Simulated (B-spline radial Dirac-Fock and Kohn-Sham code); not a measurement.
# Dipole and non-dipole photoemission parameters of No²⁺ 6p1/2

System: nobelium as No²⁺, configuration 1s2 2s2 2p6 3s2 3p6 3d10 4s2 4p6 4d10 4f14 5s2 5p6 5d10 5f14 6s2 6p6; threshold 59.52 eV (orbital energy of the model). Model: Dirac-Hartree-Slater photoionisation with a Latter tail; cross sections with all multipoles, angular parameters from the dipole term and its interference with E2. Program: a radial atomic solver.

For linearly polarised light dσ/dΩ = σ/(4π) [1 + β P₂(cos θ) + (δ + γ cos²θ) sin θ cos φ], with θ from the polarisation vector and φ the angle between the beam and the projection of the electron momentum on the plane normal to the polarisation.

```
hν (eV)  σ (kb)      β      γ       δ
     89     956  1.871  0.157  -0.003
   91.3     889  1.863  0.167  -0.003
    106       ?      ?      ?       ?
    114     468  1.761  0.262  -0.004
    131     311  1.663  0.306  -0.004
    134     291  1.644  0.312  -0.004
    150     207  1.541  0.335  -0.002
    168     147  1.421  0.347   0.000
    200    87.8  1.211  0.334   0.006
    215    71.2  1.118  0.318   0.009
    231    58.1  1.022  0.298   0.013
    355    18.1  0.376  0.109   0.040
    600    5.60  0.013  0.104   0.050
    668    4.66  0.074  0.184   0.045
    675    4.59  0.082  0.192   0.044
    931    2.92  0.465  0.511   0.018
   1000    2.68  0.567  0.577   0.011
   1810    1.39  1.276  0.785  -0.022
   2330    1.03  1.459  0.683  -0.026
   2350    1.02  1.464  0.678  -0.026
   2940   0.772  1.575  0.528  -0.026
 5414.7   0.332  1.715  0.110  -0.020
   6880   0.228  1.726  0.027  -0.019
 8047.8   0.176  1.724  0.017  -0.018
   8160   0.172  1.724  0.017  -0.018
   9900   0.124  1.713  0.062  -0.017
  12000  0.0875  1.696  0.168  -0.015
  14000  0.0656  1.677  0.298  -0.013
```

**Question.** Give the values at 106 eV.

**Answer.** σ = 578 kb, β = 1.802, γ = 0.233, δ = -0.004.

Values without a named source are computed, but for edge energies of neutral atoms, which are taken from tables.
